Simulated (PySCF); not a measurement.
Constitutional and geometric isomers with formula H2B2O. Gas-phase values, no solvent. One relaxed conformer stands for each flexible species; it need not be the lowest. Strings in code marks are SMILES.

The LUMO from two functionals at the same geometries (B3LYP-D3(BJ)/def2-TZVP), both in PySCF: PBE-D3(BJ)/def2-TZVP and TPSSh-D3(BJ)/def2-TZVP. 

```
species                               PBE-D3(BJ)/def2-TZVP (eV)  TPSSh-D3(BJ)/def2-TZVP (eV)
------------------------------------  -------------------------  ---------------------------
`B1BO1`                                                   -2.67                        -2.04
`B(B)=O`                                                  -4.46                        -3.83
```

PBE minus TPSSh-D3(BJ) is -0.63 eV in both rows. Both species were run as closed-shell singlets.
